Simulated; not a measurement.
The gradient vanishes at this geometry of In2H4.

```xyz
6

In     0.2190     0.2852    -1.1793
In    -0.3245    -0.4224     1.6021
H     -0.7507    -0.9774    -1.8916
H     -0.6583    -0.8573     3.3226
H      1.9479     0.0715    -1.0941
H     -0.4336     1.9005    -1.0942
```
Charge 0, spin multiplicity 1.

Q: Is this stationary point a minimum or a saddle point for PBE-D3(BJ)/def2-TZVP with def2 ECPs, restricted? Give the evidence from the Hessian.

A: Minimum. Modes (cm⁻¹): 84, 85, 106, 360, 360, 528, 569, 569, 1539, 1706, 1706, 1712. The finite-difference Hessian keeps the D3 coordination weights fixed. Another start of this set ends 1.84 kcal/mol lower at this level ([InH2][InH2]; D2d). Spin–orbit coupling is left out, which matters for heavy atoms.
